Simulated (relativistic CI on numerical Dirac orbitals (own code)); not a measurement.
Calculated at this level of theory: Dirac-Coulomb-Breit CI, KLI orbitals optimised for each configuration, model QED, unscaled Slater integrals (own radial code, finite nucleus).

The strongest absorption lines from the ground level of an ion, among the configurations computed and to levels below about 480 eV (vacuum wavelength in nm, gf): 3.7157 (6.9e-05), 3.8961 (0.13), 3.9047 (6e-05), 3.9533 (0.88), 4.0229 (0.0085), 4.6235 (0.00073), 10.748 (1.9), 21.894 (0.25).

**Question.** Which ion is it?
A. Ra XXVII
B. Ra XXV
C. Th XXIX
D. Rn XXV

**Answer.** A. Ra XXVII has 62 electrons and the ground level 4f¹⁴5s² ¹S0; the strongest line goes to 4f¹⁴5s5p ¹P°1. The pattern of lines fixes the number of electrons, and along that sequence the line energies rise steadily with the charge (about as its square where n changes within one kind of shell, about linearly where n is kept but much faster in heavy ions where fine structure, which grows about as Z⁴, sets the gap, and irregularly where shells cross), which fixes Z. Configurations outside the model, such as inner-shell arrays, can give stronger lines. At this charge energies of transitions that change n are usually good to better than 1 %, and those within a shell (Δn = 0) to a few per cent.

LS names give the leading component of a level, which can be under half, so a name can repeat, a term be missing and a line seem to break the LS rules.

The run behind this needed 4.8 s (wall time) on one thread of Arm Neoverse N1. The host was shared with other jobs.
